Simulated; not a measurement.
Program: an electronic-structure code. Geometries: PBE0-D4/def2-TZVP. ΔE: electronic, gas phase. CBS: MP2 limit from def2 TZ/QZ plus the TZ coupled-cluster correction, frozen cores. This one scheme is used for every species. DFT in def2-TZVPP. For Ga outer-core shells are correlated without core-valence functions, which leaves a few kJ/mol of doubt a bond. Scalar relativity is left out up to krypton. One conformer a species, not always the lowest.

`[Cl][Ga-]1([Cl])[O]C=CC=[O+]1` + `C#C` → `C#[C][Ga]([Cl])[Cl]` + `O=C/C=C\O`  (formal exchange of groups at a Ga–O bond)

CCSD(T)/CBS gives +1.32 eV.

(1) Another level gave +0.99 eV. Which?
A. BLYP-D4/def2-TZVPP
B. ωB97M-V/def2-TZVPP
C. BLYP/def2-TZVPP
D. revPBE/def2-TZVPP

Largest T1 diagnostic among the species: 0.018.

## Answers

(1) D. revPBE 0.99, ωB97M-V 1.33, BLYP-D4 1.25, BLYP 1.07 eV.

The D4 term adds +0.14 eV with B3LYP and +0.08 eV with PBE0; it sums over pairs of atoms, weighted by their polarisabilities, and B3LYP, whose exchange is more repulsive, gets the larger term. Leaving LDA and LC-ωPBE aside and taking each functional with its dispersion term where it has one, the values, not all of them listed here, spread over 0.38 eV, from PBE-D4 to BHLYP-D4. LDA lies +0.10 eV from PBE without D4. From PBE to PBE0 (25 % exact exchange), in def2-TZVPP and without D4, ΔE moves by +0.14 eV.

B3LYP here is the variant with VWN-RPA as its local correlation; programs differ in this.

CCSD(T)/CBS has its own doubt, a few kJ/mol and more with outer-core shells, so smaller differences from it don't rank the levels.

Wall times of runs on species here (4 to 11 atoms): BLYP-D4/def2-TZVPP single point (4 runs), 0.35 to 4.4 s each on 2 to 4 threads, plus one NVIDIA H100 GPU for one of the runs; PBE0-D4/def2-TZVP vibrational analysis (4 runs), 6 s to 3 min each on 2 to 4 threads, plus one NVIDIA H100 GPU for one of the runs. The processor was Arm Neoverse V2 (where recorded). Some hosts and some GPUs were shared, and the program was a development build.
